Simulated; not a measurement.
Al2B3. Charge 0, multiplicity 2. Geometry relaxed at PBE0-D4/def2-SVP.

```xyz
5

B     0.566   -0.897    1.438
B     0.585   -0.472   -0.045
B    -0.565    0.127    1.153
Al   -1.185    1.130   -0.492
Al    0.600    0.112   -2.054
```

The charge 0 doublet is spin-contaminated (final ⟨S²⟩ up to 0.87, 0.75 for a pure state). The relaxation made no stability test and no search for a lower SCF solution. The structure comes from a short search, and lower isomers may exist.

(1) Estimate the harmonic wavenumbers at UKS PBE0-D4/def2-SVP (unscaled). Is this a minimum?

Results:

(1) 187, 206, 264, 320, 423, 496, 680, 1137, 1229 cm⁻¹. Yes, no mode is imaginary beyond noise. Zero-point energy 29.6 kJ/mol. Run time 29 s (4 threads of Arm Neoverse V1 on a shared host).
